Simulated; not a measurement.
Program: an electronic-structure code.

Input file:

```yaml
crystal:
  periodic: [false, false, false]
  atoms:
    - { symbol: Hf, position_ang: [0.3903, -0.5225, -0.5866] }
    - { symbol: F, position_ang: [-1.3212, 0.6583, 0.8822] }
    - { symbol: Cl, position_ang: [0.0444, -2.1788, -2.1908] }
    - { symbol: Cl, position_ang: [0.3075, -2.0447, 1.1709] }
    - { symbol: Cl, position_ang: [-0.252, 1.1714, -2.0471] }
    - { symbol: H, position_ang: [-0.4471, 1.3101, 1.3845] }
    - { symbol: Cl, position_ang: [1.2781, 1.6063, 1.3869] }
magnetization:
  spin_polarized: true
  initial_magnetization: 1
basis:
  gaussian: { orbitals: def2-SVP }
hamiltonian:
  xc: r2scan
neb:
  order_check: false
  images: 7
  f_tol: 0.03
  max_iterations: 8
  final_atoms:
    - { symbol: Hf, position_ang: [0.3903, -0.5225, -0.5866] }
    - { symbol: F, position_ang: [-1.3212, 0.6583, 0.8822] }
    - { symbol: Cl, position_ang: [0.0444, -2.1788, -2.1908] }
    - { symbol: Cl, position_ang: [0.3075, -2.0447, 1.1709] }
    - { symbol: Cl, position_ang: [-0.252, 1.1714, -2.0471] }
    - { symbol: H, position_ang: [-0.4471, 1.3101, 1.3845] }
    - { symbol: Cl, position_ang: [1.2781, 1.6063, 1.3869] }
  initial_path:
    images:
      - { positions_ang: [[0.3903, -0.5225, -0.5866], [-1.3212, 0.6583, 0.8822], [0.0444, -2.1788, -2.1908], [0.3075, -2.0447, 1.1709], [-0.252, 1.1714, -2.0471], [-0.4471, 1.3101, 1.3845], [1.2781, 1.6063, 1.3869]] }
      - { positions_ang: [[0.3903, -0.5225, -0.5866], [-1.3212, 0.6583, 0.8822], [0.0444, -2.1788, -2.1908], [0.3075, -2.0447, 1.1709], [-0.252, 1.1714, -2.0471], [-0.4471, 1.3101, 1.3845], [1.2781, 1.6063, 1.3869]] }
      - { positions_ang: [[0.3903, -0.5225, -0.5866], [-1.3212, 0.6583, 0.8822], [0.0444, -2.1788, -2.1908], [0.3075, -2.0447, 1.1709], [-0.252, 1.1714, -2.0471], [-0.4471, 1.3101, 1.3845], [1.2781, 1.6063, 1.3869]] }
      - { positions_ang: [[0.3903, -0.5225, -0.5866], [-1.3212, 0.6583, 0.8822], [0.0444, -2.1788, -2.1908], [0.3075, -2.0447, 1.1709], [-0.252, 1.1714, -2.0471], [-0.4471, 1.3101, 1.3845], [1.2781, 1.6063, 1.3869]] }
      - { positions_ang: [[0.3903, -0.5225, -0.5866], [-1.3212, 0.6583, 0.8822], [0.0444, -2.1788, -2.1908], [0.3075, -2.0447, 1.1709], [-0.252, 1.1714, -2.0471], [-0.4471, 1.3101, 1.3845], [1.2781, 1.6063, 1.3869]] }
      - { positions_ang: [[0.3903, -0.5225, -0.5866], [-1.3212, 0.6583, 0.8822], [0.0444, -2.1788, -2.1908], [0.3075, -2.0447, 1.1709], [-0.252, 1.1714, -2.0471], [-0.4471, 1.3101, 1.3845], [1.2781, 1.6063, 1.3869]] }
      - { positions_ang: [[0.3903, -0.5225, -0.5866], [-1.3212, 0.6583, 0.8822], [0.0444, -2.1788, -2.1908], [0.3075, -2.0447, 1.1709], [-0.252, 1.1714, -2.0471], [-0.4471, 1.3101, 1.3845], [1.2781, 1.6063, 1.3869]] }
      - { positions_ang: [[0.3903, -0.5225, -0.5866], [-1.3212, 0.6583, 0.8822], [0.0444, -2.1788, -2.1908], [0.3075, -2.0447, 1.1709], [-0.252, 1.1714, -2.0471], [-0.4471, 1.3101, 1.3845], [1.2781, 1.6063, 1.3869]] }
      - { positions_ang: [[0.3903, -0.5225, -0.5866], [-1.3212, 0.6583, 0.8822], [0.0444, -2.1788, -2.1908], [0.3075, -2.0447, 1.1709], [-0.252, 1.1714, -2.0471], [-0.4471, 1.3101, 1.3845], [1.2781, 1.6063, 1.3869]] }
```

Command:

```bash
$ dft run input.yaml --threads 4 --pin off --max-ram 5120MiB --backend cpu --events-out ev --progress --plain --runs-dir out
```

Problem. Does this input run?

Solution. The program refused the input.

```
Error: invalid value for `neb.final_atoms`: is identical to crystal.atoms — the two endpoints must differ for a path to exist
```

Timing: the r2SCAN/def2-SVP path search behind this (7 atoms in its input) lasted 0.04 s of wall time on 4 threads of Arm Neoverse N1. The host was shared with other jobs. The program was a development build.
